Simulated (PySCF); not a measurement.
Pb(ox) at several levels of theory

Computed with PySCF 2.14.0 (density fitting, no spin-orbit coupling) at the geometry relaxed with PBE0:

```xyz
7
Pb(ox) (singlet)
Pb    0.0000    0.0000   -0.6302
O     1.3579    0.0000    1.0307
O    -1.3579    0.0000    1.0307
C     0.7831    0.0000    2.2309
C    -0.7831    0.0000    2.2309
O     1.3917    0.0000    3.2611
O    -1.3917    0.0000    3.2611
```

```tsv
level	basis	state	HOMO (eV)	gap (eV)	charge on Pb1 (e)	dipole about the centre of mass (D)	largest force component (eV/Å)
PBE0	Pb def2-SVP with ECP60, O def2-SVP, C def2-SVP	singlet	-7.16	3.51	0.96	9.64	0.01
PBE0	Pb def2-TZVP with ECP60, O def2-TZVP, C def2-TZVP	singlet	-7.33	3.61	0.97	9.96	0.78
```

Charges are Mulliken's, which hang on the basis. The relaxation used the grid (50, 194), these runs (75, 302) or, all-electron (x2c bases, spin-free X2C Hamiltonian), (99, 590).

A further run in the first row's basis gives HOMO (eV) -6.28, gap (eV) 2.39, charge on Pb1 (e) 0.92, dipole about the centre of mass (D) 9.23, largest force component (eV/Å) 0.61. Which level was it?
A. HF
B. TPSSh

B. The others give HOMO -11.29 eV (HF).

In the first row's basis the gap widens with exact exchange: 2.4 to 3.5 eV for TPSSh, PBE0 (a fixed share); 10.2 eV for Hartree–Fock (rising or full at long range).

Timing: 4 timed runs behind this (inputs of 7 atoms) took 2.7 to 22 s of wall time each, on 2 threads of Arm Neoverse V1. The hosts were shared, so the times are rough.
